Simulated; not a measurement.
A set of 12 reactions (ligand exchange), with CCSD(T)/CBS values in kJ/mol:

```csv
reaction,ΔE
`FCS[SiH2]Cl` + H–F → `F[SiH2]Cl` + `FCS`,-77.8
`N[SiH](N)O` + `N[SiH2]N` → `N[SiH2]N[SiH](N)O` + NH₃,-20.5
`Cl[Si](Cl)(Cl)I` + `S[SiH2]Cl` → `Cl[SiH2]S[Si](Cl)(Cl)Cl` + HI,13.7
`NC[SiH2][NH][AlH2]` + H–F → `F[SiH2][NH][AlH2]` + CH₃NH₂,-162.5
`[SiH3]O[Si]Br` + `N=C(O)CO` → `OC/C(O)=N\[SiH3]` + `O[Si]Br`,50.4
`O[SiH2][SnH2][OH]` + `C=C[SiH](O)O` → `C=C[SiH](O)O[SiH2]O` + `[OH][SnH3]`,-113.9
`[NH2][AlH][CH2]C=[Se]` + H₂Se → `[NH2][AlH][SeH]` + `CC=[Se]`,-103.3
`N[Si](N)(O)O` + H–F → `N[Si](O)(O)F` + NH₃,-92.0
`B[SiH2]CN` + NH₃ → `NC[SiH2]N` + BH₃,-68.9
`CC[O][Sb]([SiH3])[Cl]` + HCl → `[SiH3][Sb]([Cl])[Cl]` + `CCO`,-50.1
`F[Si](F)(F)S` + H₂Se → `F[Si](F)(F)[SeH]` + H₂S,-0.4
`[CH3][Al]([OH])[SiH3]` + NH₃ → `[NH2][Al]([OH])[SiH3]` + CH₄,-98.1
```

Isolated molecules relaxed with PBE0-D4/def2-TZVP; ΔE leaves out vibrations. CCSD(T)/CBS is the MP2 limit (def2-TZVPP, def2-QZVPP) plus CCSD(T) − MP2 in def2-TZVPP, frozen cores. This one scheme is used for every species. DFT in def2-TZVPP. Elements past krypton have def2 core potentials. For Br, I, Sb, Se, Sn outer-core shells are correlated without core-valence functions, which leaves a few kJ/mol of doubt a bond. Scalar relativity is left out up to krypton. Each species was taken in one conformer, which may not be the lowest.

Problem. Give the mean, mean absolute and largest difference (level minus CCSD(T)/CBS, kJ/mol) for: PBE-D4, r2SCAN-D4, ωB97X-V, ωB97M-V, B2PLYP, r2SCAN, PBE0, SCS-MP2/def2-TZVPP, CCSD/def2-TZVPP, HF/def2-QZVPP, MP2/def2-QZVPP, SCS-MP2/def2-QZVPP, HF/CBS(def2), CCSD/CBS(def2). (An estimate is asked.)

Solution. The program gave:
| level | mean | mean absolute | largest |
| --- | --- | --- | --- |
| PBE-D4 | 5.0 | 9.2 | 21.7 |
| r2SCAN-D4 | -1.0 | 4.3 | 10.4 |
| ωB97X-V | -1.4 | 2.9 | -6.2 |
| ωB97M-V | -1.8 | 3.9 | 7.7 |
| B2PLYP | -2.6 | 4.7 | -12.6 |
| r2SCAN | -1.1 | 4.8 | 8.9 |
| PBE0 | 2.0 | 6.1 | 15.2 |
| SCS-MP2/def2-TZVPP | -3.1 | 4.7 | -10.3 |
| CCSD/def2-TZVPP | -2.1 | 3.5 | -9.5 |
| HF/def2-QZVPP | -10.3 | 17.6 | -34.0 |
| MP2/def2-QZVPP | -1.1 | 2.2 | -9.6 |
| SCS-MP2/def2-QZVPP | -2.7 | 4.2 | -10.3 |
| HF/CBS(def2) | -10.3 | 17.7 | -34.3 |
| CCSD/CBS(def2) | -1.2 | 2.6 | -5.1 |

The largest T1 diagnostic in the set is 0.017, for `[NH2][AlH][CH2]C=[Se]` (customary mark 0.02).

CCSD(T)/CBS is a level of theory with its own doubt, and the functionals carry their triple-zeta basis error, so these figures describe this set and don't rank the functionals.

Wall-clock times of runs on species here (2 to 15 atoms): PBE-D4/def2-TZVPP single point (42 runs), 0.2 to 8.5 s each on 2 to 4 threads, plus one NVIDIA H100 GPU for 5 of the runs; B97M-V/def2-TZVPP single point (34 runs), 0.45 to 22 s each on 2 to 4 threads, plus one NVIDIA H100 GPU for one of the runs; MP2/def2-QZVPP single point (30 runs), 4.5 to 76 s each on 2 to 4 threads, plus one NVIDIA H100 GPU for 5 of the runs; PBE0-D4/def2-TZVP vibrational analysis (34 runs), 1.2 s to 7 min each on 2 to 4 threads, plus one NVIDIA H100 GPU for one of the runs. They ran on various AMD EPYC, Arm Neoverse and Intel Xeon processors (where recorded). Some hosts and some GPUs were shared, and the program was a development build.
